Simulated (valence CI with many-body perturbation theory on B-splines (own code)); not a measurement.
## E1 line list for At LIV

Level of theory: relativistic CI+MBPT: four valence electrons over a frozen Dirac-Fock core [Ar] 3d10, a basis of 11 s, 11 p, 10 d, 8 f, 5 g, 2 h functions for each j, with the one-electron correlation potential Σ1, the two-electron term Σ2, the three-electron term Σ3, Breit, model QED; selected CI, second order for the rest, scaled by the run's own slope (own B-spline code, finite nucleus).

No measured spectrum was set against this ion. As an estimate, large intervals hold to a few tenths of a per cent, small ones and those within an open d or f shell to about a per cent. Among the levels kept, up to 420 cm⁻¹ of a level comes from second order outside the variational space, and about a tenth of that is noise between levels of different J, which matters for small intervals.

Lines 1 to 50 of 576 in falling wavelength, among levels below 75.576 Ry, chosen from the strongest by gf and those to the six lowest levels. Wavelengths and rates use the calculated energies. Electric multipoles are in the length gauge, E1 and E2 with the static RPA response of the core. Weak lines are less certain than strong ones. Lines between different terms over intervals too small for the method are left out, as are lines whose strength nearly cancels. The highest levels of a list are the least certain.

Levels are named by their leading jj configuration (3d3/2^4 stands for four electrons in 3d with j = 3/2), which in mixed levels can hold well under half, so a name can repeat and another be missing. Letters in brackets count levels of one name in rising energy.

| λ vac (nm) | Upper | Lower | A (s⁻¹) | S (a.u.) with core polarisation | S without |
| --- | --- | --- | --- | --- | --- |
| 19.78 | (4s^2 4p3/2^2) J=2 | (4s 4p1/2^2 4p3/2) J=1 | 2.37e+07 | 4.53e-04 | 4.77e-04 |
| 15.41 | (4s^2 4p3/2^2) J=2 | (4s 4p1/2^2 4p3/2) J=2 | 3.11e+07 | 2.80e-04 | 2.95e-04 |
| 12.19 | (4s 4p1/2 4d3/2^2) J=3 | (4s^2 4d3/2^2) J=2 | 1.24e+10 | 7.78e-02 | 8.22e-02 |
| 11.36 | (4s 4p1/2 4p3/2 4d3/2) J=4 | (4s^2 4p3/2 4d3/2) J=3 | 1.52e+10 | 9.89e-02 | 1.05e-01 |
| 11.27 | (4s 4p1/2 4d3/2 4d5/2) J=5 | (4s^2 4d3/2 4d5/2) J=4 | 1.80e+10 | 1.40e-01 | 1.48e-01 |
| 10.71 | (4s 4p1/2 4p3/2 4f5/2) J=4 [b] | (4s^2 4p3/2 4f5/2) J=3 | 1.08e+10 | 5.91e-02 | 6.25e-02 |
| 10.52 | (4s 4p1/2 4d3/2 4d5/2) J=3 [b] | (4s^2 4d3/2 4d5/2) J=3 | 1.37e+10 | 5.50e-02 | 5.82e-02 |
| 10.45 | (4s 4p1/2 4d5/2^2) J=5 | (4s^2 4d5/2^2) J=4 | 2.36e+10 | 1.46e-01 | 1.55e-01 |
| 10.43 | (4s 4p1/2 4p3/2 4f7/2) J=6 | (4s^2 4p3/2 4f7/2) J=5 | 2.56e+10 | 1.86e-01 | 1.97e-01 |
| 10.39 | (4s 4p1/2 4p3/2 4f7/2) J=5 [b] | (4s^2 4p3/2 4f5/2) J=4 | 2.02e+10 | 1.23e-01 | 1.30e-01 |
| 10.35 | (4s 4p1/2 4p3/2 4f5/2) J=5 | (4s^2 4p3/2 4f7/2) J=4 | 1.43e+10 | 8.61e-02 | 9.10e-02 |
| 10.33 | (4s 4p1/2 4p3/2 4d5/2) J=5 | (4s^2 4p3/2 4d5/2) J=4 | 2.30e+10 | 1.38e-01 | 1.46e-01 |
| 10.27 | (4s 4p1/2^2 4p3/2) J=2 | (4s^2 4p1/2 4p3/2) J=2 | 1.79e+10 | 4.78e-02 | 5.05e-02 |
| 10.20 | (4p1/2^2 4p3/2 4d5/2) J=4 | (4s 4p1/2 4p3/2 4d5/2) J=3 [c] | 1.62e+10 | 7.61e-02 | 8.05e-02 |
| 10.12 | (4s 4p1/2 4p3/2 4d5/2) J=4 [c] | (4s^2 4p3/2 4d5/2) J=3 | 1.57e+10 | 7.22e-02 | 7.63e-02 |
| 10.12 | (4s 4p1/2 4p3/2 4f5/2) J=4 [a] | (4s^2 4d3/2 4d5/2) J=4 | 1.27e+10 | 5.83e-02 | 6.16e-02 |
| 10.09 | (4s 4p1/2^2 4f5/2) J=3 | (4s^2 4p1/2 4f5/2) J=2 | 2.80e+10 | 9.94e-02 | 1.05e-01 |
| 10.08 | (4p1/2^2 4p3/2 4d5/2) J=3 | (4s 4p1/2 4p3/2 4d5/2) J=2 [d] | 2.02e+10 | 7.15e-02 | 7.56e-02 |
| 10.07 | (4s 4p1/2 4p3/2^2) J=3 | (4s^2 4p3/2^2) J=2 | 2.17e+10 | 7.67e-02 | 8.12e-02 |
| 10.06 | (4s 4p1/2^2 4d5/2) J=3 | (4s^2 4p1/2 4d5/2) J=3 | 1.92e+10 | 6.76e-02 | 7.15e-02 |
| 10.03 | (4s 4p1/2 4d5/2^2) J=3 | (4s^2 4d5/2^2) J=2 | 2.59e+10 | 9.04e-02 | 9.56e-02 |
| 9.985 | (4s 4p1/2 4p3/2 4f5/2) J=4 [d] | (4s^2 4p3/2 4f5/2) J=4 | 1.20e+10 | 5.30e-02 | 5.61e-02 |
| 9.970 | (4s 4p1/2^2 4d5/2) J=3 | (4s^2 4p1/2 4d5/2) J=2 | 2.69e+10 | 9.21e-02 | 9.73e-02 |
| 9.871 | (4p1/2^2 4p3/2 4d5/2) J=3 | (4s 4p1/2 4p3/2 4d5/2) J=3 [d] | 2.36e+10 | 7.84e-02 | 8.30e-02 |
| 9.846 | (4s 4p1/2^2 4p3/2) J=2 | (4s^2 4p1/2 4p3/2) J=1 | 2.08e+10 | 4.90e-02 | 5.18e-02 |
| 9.832 | (4s 4p1/2^2 4f7/2) J=4 | (4s^2 4p1/2 4f7/2) J=4 | 2.20e+10 | 9.27e-02 | 9.79e-02 |
| 9.814 | (4s 4p1/2^2 4f7/2) J=4 | (4s^2 4p1/2 4f7/2) J=3 | 3.61e+10 | 1.52e-01 | 1.60e-01 |
| 9.810 | (4s 4p1/2 4p3/2 4f7/2) J=4 [b] | (4s^2 4p3/2 4f7/2) J=4 | 1.46e+10 | 6.10e-02 | 6.45e-02 |
| 9.784 | (4s 4p1/2 4d5/2^2) J=2 [b] | (4s^2 4d5/2^2) J=2 | 2.87e+10 | 6.64e-02 | 7.02e-02 |
| 9.780 | (4s 4p1/2 4p3/2 4d3/2) J=3 [c] | (4s^2 4p3/2 4d3/2) J=3 | 2.34e+10 | 7.57e-02 | 8.01e-02 |
| 9.733 | (4s 4p1/2^2 4d3/2) J=1 | (4s^2 4p1/2 4d3/2) J=2 | 4.18e+10 | 5.71e-02 | 6.03e-02 |
| 9.700 | (4p1/2^2 4p3/2 4d5/2) J=4 | (4s 4p1/2 4p3/2 4d5/2) J=4 [b] | 1.40e+10 | 5.69e-02 | 6.02e-02 |
| 9.662 | (4s 4p1/2 4d5/2^2) J=4 [b] | (4s^2 4d5/2^2) J=4 | 2.66e+10 | 1.07e-01 | 1.13e-01 |
| 9.650 | (4s 4p1/2 4p3/2 4d5/2) J=2 [c] | (4s^2 4p3/2 4d5/2) J=1 | 2.86e+10 | 6.34e-02 | 6.70e-02 |
| 9.627 | (4p1/2^2 4p3/2 4d3/2) J=2 | (4s 4p1/2 4p3/2 4d3/2) J=2 [b] | 2.66e+10 | 5.86e-02 | 6.19e-02 |
| 9.623 | (4p1/2^2 4p3/2 4d3/2) J=3 | (4s 4p1/2 4p3/2 4d3/2) J=3 [c] | 3.01e+10 | 9.26e-02 | 9.79e-02 |
| 9.579 | (4s 4p1/2^2 4f5/2) J=2 | (4s^2 4p1/2 4f5/2) J=3 | 4.22e+10 | 9.15e-02 | 9.66e-02 |
| 9.545 | (4s 4p1/2^2 4f7/2) J=3 | (4s^2 4p1/2 4f7/2) J=4 | 4.25e+10 | 1.28e-01 | 1.35e-01 |
| 9.517 | (4s 4p1/2^2 4f5/2) J=3 | (4s^2 4p1/2 4f5/2) J=3 | 2.59e+10 | 7.72e-02 | 8.16e-02 |
| 9.487 | (4s 4p1/2 4p3/2 4d5/2) J=2 [b] | (4s^2 4p3/2 4d5/2) J=2 | 2.42e+10 | 5.11e-02 | 5.40e-02 |
| 9.462 | (4s 4p1/2 4p3/2 4f7/2) J=3 [d] | (4s^2 4p3/2 4f7/2) J=2 | 2.67e+10 | 7.80e-02 | 8.23e-02 |
| 9.416 | (4p1/2^2 4p3/2 4d5/2) J=1 | (4s 4p1/2 4p3/2 4d5/2) J=2 [c] | 5.49e+10 | 6.78e-02 | 7.17e-02 |
| 9.399 | (4s 4p1/2 4p3/2 4f7/2) J=4 [c] | (4s^2 4p3/2 4f5/2) J=4 | 1.49e+10 | 5.49e-02 | 5.80e-02 |
| 9.390 | (4s 4p1/2^2 4d3/2) J=2 | (4s^2 4p1/2 4d3/2) J=2 | 2.98e+10 | 6.10e-02 | 6.44e-02 |
| 9.329 | (4p1/2^2 4p3/2 4d5/2) J=2 | (4s 4p1/2 4p3/2 4d5/2) J=2 [b] | 3.53e+10 | 7.06e-02 | 7.47e-02 |
| 9.327 | (4s 4p1/2^2 4d5/2) J=2 | (4s^2 4p1/2 4d5/2) J=3 | 4.64e+10 | 9.30e-02 | 9.82e-02 |
| 9.323 | (4s 4p1/2 4p3/2 4f5/2) J=2 [c] | (4s^2 4p3/2 4f5/2) J=1 | 2.65e+10 | 5.30e-02 | 5.60e-02 |
| 9.260 | (4s 4p1/2 4p3/2 4d5/2) J=3 [d] | (4s^2 4p3/2 4d5/2) J=3 | 2.77e+10 | 7.59e-02 | 8.02e-02 |
| 9.249 | (4s 4p1/2 4p3/2 4f7/2) J=4 [c] | (4s^2 4p3/2 4f7/2) J=3 | 1.44e+10 | 5.05e-02 | 5.33e-02 |
| 9.187 | (4s 4p1/2 4p3/2 4f5/2) J=3 [d] | (4s^2 4p3/2 4f5/2) J=4 | 3.35e+10 | 8.97e-02 | 9.47e-02 |

Timing: a run of the calculation behind this needed 2.8 min of wall time on one thread of Arm Neoverse V1. The host was shared, so the time is rough.
